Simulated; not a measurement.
Correlation energies from several functionals, in hartree. Species: Mc [Rn] 5f14 6d10 7s2 7p3; Ar3+ [Ne] 3s2 3p3; Ac+ [Rn] 7s2; Ir4+ [Xe] 4f14 5d5; Hg76+ [He] 2s2. All-electron calculation, non-relativistic Kohn-Sham, exchange-only PBE, spin-polarised, spherical densities, point nucleus. Program: a radial shooting solver on a logarithmic mesh with Libxc functionals. Every spin shell is full or empty, so the densities are truly spherical. Functionals are evaluated on that one density, not self-consistently.

| functional | Mc | Ar3+ | Ac+ | Ir4+ | Hg76+ |
|---|---|---|---|---|---|
| PW92 | -12.514 | -1.2295 | -9.2502 | -7.7140 | -0.57880 |
| VWN5 | -12.562 | -1.2359 | -9.2864 | -7.7466 | -0.58017 |
| PZ | -12.532 | -1.2229 | -9.2618 | -7.7136 | -0.58157 |
| Wigner | -6.1763 | -0.71108 | -4.7462 | -3.8758 | -0.22379 |
| Chachiyo | -12.392 | -1.2052 | -9.1531 | -7.6262 | -0.57671 |
| PBE | -7.6146 | -0.56353 | -5.4606 | -4.5018 | -0.11311 |
| LYP | -6.3883 | -0.62033 | -4.7841 | -3.9832 | -0.14434 |
| PW91 | -8.1330 | -0.62535 | -5.8576 | -4.8390 | -0.16650 |
| AM05 | -11.882 | -1.1152 | -8.7277 | -7.2703 | -0.50794 |
| OP (B88) | -6.3034 | -0.59315 | -4.6887 | -3.9037 | -0.17523 |
| SCAN | -7.6662 | -0.56397 | -5.5083 | -4.5291 | -0.12401 |
| B95 | -9.5368 | -0.67680 | -6.8181 | -5.6021 | -0.25231 |
| Tao-Mo | -7.4813 | -0.51776 | -5.3432 | -4.3990 | -0.091900 |

Timing: 5 timed runs behind this took 0.1 to 0.54 s of wall time each (median 0.39 s), on one thread (processor not recorded).
